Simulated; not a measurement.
Isolated molecules relaxed with PBE0-D4/def2-TZVP; ΔE leaves out vibrations. CCSD(T)/CBS adds triple-zeta CCSD(T) − MP2 to the extrapolated MP2 energy (def2 sets, frozen cores). This one scheme is used for every species. DFT in def2-TZVPP. One conformer a species, not always the lowest.

`[SiH3]BCl` + ethanol → `CCOBCl` + SiH₄  (cleavage of the B–Si bond)

Is it downhill or uphill in electronic energy at CCSD(T)/CBS, and by how much? (An estimate is asked.)

Computed: Downhill: ΔE = -40.5 kcal/mol.

What do these levels give: PBE-D4, BLYP-D4, r2SCAN-D4, BHLYP, CAM-B3LYP, MP2/def2-TZVPP? (Best estimate.)

The program gave: PBE-D4 -38.4, BLYP-D4 -41.2, r2SCAN-D4 -41.1, BHLYP -42.8, CAM-B3LYP -43.0, MP2/def2-TZVPP -42.8 kcal/mol.

Largest T1 diagnostic among the species: 0.014.

From BLYP to BHLYP (50 % exact exchange), in def2-TZVPP and without D4, ΔE moves by −1.8 kcal/mol. At CCSD(T), def2-SVP lies −5.4 kcal/mol from the extrapolated value and def2-TZVPP −0.8 kcal/mol.

Wall times of runs on species here: PBE0-D4/def2-TZVP vibrational analysis (4 runs), 9 to 70 s each. They ran on 2 to 4 threads of AMD EPYC 7R13 or Intel Xeon Platinum 8581C (where recorded). Some shared hosts; development build.
